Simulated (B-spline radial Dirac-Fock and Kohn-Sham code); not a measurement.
## Pa³²⁺: scattering cross sections and density moments

System: the Pa³²⁺ ion, configuration 1s2 2s2 2p6 3s2 3p6 3d10 4s2 4p6 4d10 4f13.

The run's input, task.json:

```json
{"items": [{
  "Z": 91,
  "q": 32,
  "cfg": [[1, 0, 2], [2, 0, 2], [2, 1, 6], [3, 0, 2], [3, 1, 6], [3, 2, 10], [4, 0, 2], [4, 1, 6], [4, 2, 10], [4, 3, 13]],
  "A": 231,
  "rrms": 5.6995,
  "do": ["scatter"],
  "s": [0.0, 0.05, 0.1, 0.15, 0.2, 0.25, 0.3, 0.35, 0.4, 0.45, 0.5, 0.6, 0.7, 0.8, 0.9, 1.0, 1.1, 1.2, 1.4, 1.6, 1.8, 2.0, 2.5, 3.0, 3.5, 4.0, 5.0, 6.0],
  "pz": [0, 0.1, 0.2, 0.3, 0.4, 0.5, 0.6, 0.8, 1.0, 1.2, 1.4, 1.6, 1.8, 2.0, 2.5, 3.0, 4.0, 5.0, 7.0, 10.0, 15.0, 20.0, 30.0, 40.0, 60.0, 100.0],
  "hv_scatter": [2000, 5000, 8047.8, 17479.3, 20000, 100000, 500000, 1000000]
}]}
```

Launch: `python xray_run.py task.json out`

Model: Dirac-Fock densities. Program: a radial finite-basis atomic code.

| Property | Result |
| --- | --- |
| Sum of ⟨r⟩ | 13.74 bohr |
| Sum of ⟨r²⟩ | 4.680 bohr² |
| Sum of ⟨1/r⟩ | 734.00 per bohr |
| Langevin diamagnetic susceptibility | -3.71 × 10⁻⁶ cm³/mol |
| Lamb shielding (α²/3)Σ⟨1/r⟩ | 13030 ppm |

Coherent scattering is the Thomson cross section weighted by f₀², without anomalous dispersion; incoherent scattering is Klein-Nishina weighted by S. The Lamb formula is the non-relativistic shielding expression. Electron correlation is left out. A dash stands where the photon energy is too low for the impulse approximation behind that column.

```csv
hν (keV),coherent (b),incoherent (b),incoherent per electron (b)
2,2281,–,–
5,2112,–,–
8.0478,1848,–,–
17.4793,1045,8.197,0.139
20,898.9,9.456,0.160
100,90.48,21.85,0.370
500,5.097,16.34,0.277
1000,1.349,12.24,0.207
```

Incoherent scattering overtakes coherent scattering between 100 and 500 keV.

Values without a named source are computed, but for edge energies of neutral atoms, which are taken from tables.
